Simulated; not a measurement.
```yaml
crystal:
  periodic: [false, false, false]
  atoms:
    - {symbol: Mg, position_ang: [-1.573496, -1.070257, -0.895248]}
    - {symbol: Mg, position_ang: [1.176882, -1.578782, 0.738598]}
    - {symbol: Mg, position_ang: [1.109720, 0.554001, -1.696979]}
    - {symbol: Mg, position_ang: [-0.383521, 1.125398, 0.996365]}
    - {symbol: Te, position_ang: [-1.426196, 1.558194, -1.615516]}
    - {symbol: Te, position_ang: [-1.333291, -1.433156, 1.799313]}
    - {symbol: Te, position_ang: [2.429892, 0.844611, 0.673469]}
basis:
  gaussian: {orbitals: def2-TZVP, initial_orbitals: start.molden}
total_charge: 1
magnetization: {spin_polarized: true, initial_magnetization: 1}
hamiltonian: {xc: {name: wB97X-V}}
scf: {omitted_lower_state_checks: [starts]}
output: {orbitals: {seedname: orbitals}}
```

The file start.molden holds the orbitals of an earlier run on this structure, at another level or in another basis.

```sh
$ dft run in.yaml --threads 4 --pin off --events-out ev --progress --plain --max-ram 4787MiB
```

Problem. Does this run fit into the memory that it is given?

Solution. No. It has 278 basis functions, and the program plans for 7 GiB where 5 GiB are given.

Cost: the wB97X-V/def2-TZVP single point behind this (7 atoms in its input) lasted 4.8 s of wall time on 4 threads of Arm Neoverse V1. The host was shared, so the time is rough. The program was a development build.
